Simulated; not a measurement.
Two members of one family (Series BeX2), computed with an electronic-structure code in the gas phase. The two geometries come from different levels. Binding counts from free atoms in the multiplicity of their measured ground term, without zero-point energy. A dash marks a value that wasn't run or was left out as unsound. The structures are stationary points that may keep the symmetry of their start. Remarks come from the PBE and PBE0 runs and from stability tests at other levels; not every state was tested. HOMO above LUMO (over both spins in singlets and doublets, within one spin in higher multiplets; at PBE or PBE0), or a gap under 0.15 eV within one spin, warns that the state may not be the lowest or that an electron is smeared out.

First: Be(SMe)2 (singlet, charge 0, PBE-D4/def2-SVP geometry).

```xyz
11

Be   -0.3624    0.6490    0.7243
S    -1.8620    1.0533   -0.3773
C    -2.3946   -0.6335   -0.9210
H    -1.5511   -1.2232   -1.3258
H    -3.1411   -0.4878   -1.7241
H    -2.8722   -1.1838   -0.0879
S     1.1330    0.2534    1.8366
C     2.5363    0.3797    0.6369
H     2.3534   -0.2130   -0.2789
H     3.4286   -0.0282    1.1487
H     2.7321    1.4341    0.3684
```

| level | HOMO (eV) | LUMO (eV) | gap (eV) | vertical IE (eV) | vertical triplet (eV) | binding per atom (eV) |
| --- | --- | --- | --- | --- | --- | --- |
| PBE-D4/def2-SVP | -5.85 | -1.41 | 4.43 | – | – | 3.73 |
| PBE-D4/def2-TZVP | -5.88 | -1.53 | 4.35 | 8.57 | 4.10 | 3.72 |
| PBE-D4/def2-TZVPD | -5.94 | -1.64 | 4.30 | – | – | 3.72 |
| r2SCAN-D4/def2-TZVP | -6.12 | -1.22 | 4.91 | 8.70 | 4.28 | 3.67 |
| ωB97M-V/def2-TZVP | -9.23 | 0.87 | 10.10 | – | – | 3.65 |

Remarks: gap within one spin near zero at PBE or PBE0 (+1 doublet), gap within one spin near zero at PBE or PBE0 (triplet).

Second: Be(OMe)2 (singlet, charge 0, r2SCAN-D4/def2-SVP geometry).

```tsv
atom	x (Å)	y (Å)	z (Å)
Be1	-0.0159	0.0111	0.0007
O2	0.4620	0.6516	1.1480
C3	0.9530	1.2658	2.2758
H4	0.9887	2.3654	2.1549
H5	1.9801	0.9248	2.5085
H6	0.3241	1.0496	3.1602
O7	-0.4967	-0.6273	-1.1465
C8	-0.9489	-1.2688	-2.2760
H9	-0.2979	-1.0625	-3.1468
H10	-1.9723	-0.9433	-2.5432
H11	-0.9763	-2.3666	-2.1354
```

**Question.** Estimate the same table for the second.

**Answer.** 
```json
{"level": "PBE-D4/def2-SVP", "HOMO (eV)": "-5.92", "LUMO (eV)": "-0.23", "gap (eV)": "5.69", "vertical IE (eV)": "–", "vertical triplet (eV)": "–", "binding per atom (eV)": "4.16"}
{"level": "PBE-D4/def2-TZVP", "HOMO (eV)": "-6.10", "LUMO (eV)": "-0.61", "gap (eV)": "5.49", "vertical IE (eV)": "9.16", "vertical triplet (eV)": "5.56", "binding per atom (eV)": "4.11"}
{"level": "PBE-D4/def2-TZVPD", "HOMO (eV)": "-6.15", "LUMO (eV)": "-0.70", "gap (eV)": "5.46", "vertical IE (eV)": "–", "vertical triplet (eV)": "–", "binding per atom (eV)": "4.12"}
{"level": "r2SCAN-D4/def2-TZVP", "HOMO (eV)": "-6.41", "LUMO (eV)": "-0.03", "gap (eV)": "6.38", "vertical IE (eV)": "9.31", "vertical triplet (eV)": "5.84", "binding per atom (eV)": "4.04"}
{"level": "ωB97M-V/def2-TZVP", "HOMO (eV)": "-10.02", "LUMO (eV)": "0.77", "gap (eV)": "10.78", "vertical IE (eV)": "–", "vertical triplet (eV)": "–", "binding per atom (eV)": "4.03"}
```

Remarks: gap within one spin near zero at PBE or PBE0 (+1 doublet), gap within one spin near zero at PBE or PBE0 (triplet).

Cost: 24 timed runs behind this (inputs of 11 atoms) took 0.65 to 34 s of wall time each (median 6 s), on 2 to 4 threads of Arm Neoverse V1 or Arm Neoverse V2. For example: PBE-D4/def2-SVP single point (2 runs), 0.65 to 1.3 s each on 2 to 4 threads; PBE-D4/def2-TZVP single point (6 runs), 1.4 to 8 s each on 2 to 4 threads; PBE-D4/def2-TZVPD single point (4 runs), 2 to 13 s each on 2 to 4 threads; wB97M-V/def2-TZVP single point (2 runs), 5.5 to 12 s each on 2 to 4 threads; r2SCAN-D4/def2-TZVP single point (6 runs), 2.6 to 34 s each on 2 to 4 threads; PBE-D4/def2-SVP relaxation, 29 s on 2 threads. Launch command of the longest: `dft run in.yaml --threads 2 --pin off --events-out ev --progress --plain --max-ram 4352MiB`. This isn't a like-for-like benchmark. The hosts were shared, and the program was a development build.
